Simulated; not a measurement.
Values are calculated unless marked as measured or tabulated.
Kinetic energies: the exact non-interacting value of the Kohn-Sham orbitals and orbital-free approximations, as 100 (|E| - |E exact|)/|E exact|, negative where the magnitude is too small. Species: Li+ [He]; Mc [Rn] 5f14 6d10 7s2 7p3; Zn+ [Ar] 3d10 4s1; Sr [Kr] 5s2. Code: a radial shooting solver on a logarithmic mesh with Libxc functionals. Model: non-relativistic Kohn-Sham, LDA (Slater exchange, Perdew-Wang correlation), spin-polarised, spherical densities, point nucleus. Every spin shell is full or empty, so the densities are truly spherical. Functionals are evaluated on that one density, not self-consistently.

functional           Li+       Mc      Zn+       Sr
exact (hartree)  7.05629  43567.1  1774.36  3126.99
Thomas-Fermi       -9.96    -4.10    -6.36    -5.77
von Weizsacker     0.00   -68.70   -50.71   -54.54
TF + vW           +90.04   +27.20   +42.92   +39.70
TF + vW/9          +1.15    -0.63    -0.89    -0.71
TF + vW/5         +10.04    +2.16    +3.50    +3.33
LC94               +0.76    +0.03    -0.12    +0.05
APBEK              +0.66    +0.04    -0.03    +0.12
Perdew 92          +1.17    -0.62    -0.87    -0.70
Thakkar            +1.03    -0.88    -0.57    -0.49
Pearson            -3.73    -0.74    -1.31    -1.03
LKT               +60.44   +13.88   +23.29   +21.29
PG1               +52.90   +10.78   +18.44   +16.79
DePristo-Kress     +1.11    -0.21    -0.21    -0.08
Ernzerhof          +4.67    -0.45    -0.50    -0.39

Run times: 4 timed runs behind this took 0.11 to 0.53 s of wall time each, on one thread (processor not recorded).
